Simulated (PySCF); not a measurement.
# Ionisation energy along the 5-electron series

Calculated with PySCF 2.14 and a two-component X2C-1e Hamiltonian (Gaussian nucleus, no Breit or QED terms), each ion in its own even-tempered basis scaled to its charge; GMP2 freezes nothing and drops the highest virtual spinors. Values in eV. NIST values: (m) measured, (s) semi-empirical, (t) theoretical.

```tsv
ion	configuration	GHF (spin-free)	GMP2 (spin-free)	GHF (screened spin-orbit)	GMP2 (screened spin-orbit)	NIST
Ra⁸³⁺	[He] 2s2 2p1	25967.7	25967.9	28403.1	28400.2	28370 ± 190 (t)
Th⁸⁵⁺	[He] 2s2 2p1	27282.1	27282.4	30008.3	30005.3	29970 ± 220 (t)
```

Question: Fill in the row of Ac⁸⁴⁺.

Answer: configuration: [He] 2s2 2p1; GHF (spin-free): 26620.2; GMP2 (spin-free): 26620.4; GHF (screened spin-orbit): 29197.4; GMP2 (screened spin-orbit): 29194.4; NIST: 29160 ± 200 (t).
